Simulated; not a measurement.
Values are calculated unless marked as measured or tabulated.
Ba II, configuration [Xe] 5d1 (not the ground configuration). Level of theory: scalar-relativistic Kohn-Sham, SCAN, spin-polarised, spherical densities, finite nucleus; open shells are filled with parallel spins first (spin-orbit coupling, left out, can overturn this in heavy ions); meta-GGA in the generalised Kohn-Sham scheme; Fermi nuclear charge, rms radius 4.8378 fm (a radial shooting solver on a logarithmic mesh with Libxc functionals).

X-ray form factor f0, the Fourier transform of the density (f0(0) = 55):

sin(theta)/lambda (1/angstrom),f0 (electrons)
0.05,53.985
0.1,51.392
0.15,48.055
0.2,44.603
0.25,41.384
0.3,38.528
0.4,33.813
0.5,29.967
0.6,26.663
0.8,21.535
1,18.203
1.25,15.436
1.5,13.148
2,9.188

Cost: the calculation behind this needed 0.19 s of wall time on one thread (processor not recorded).
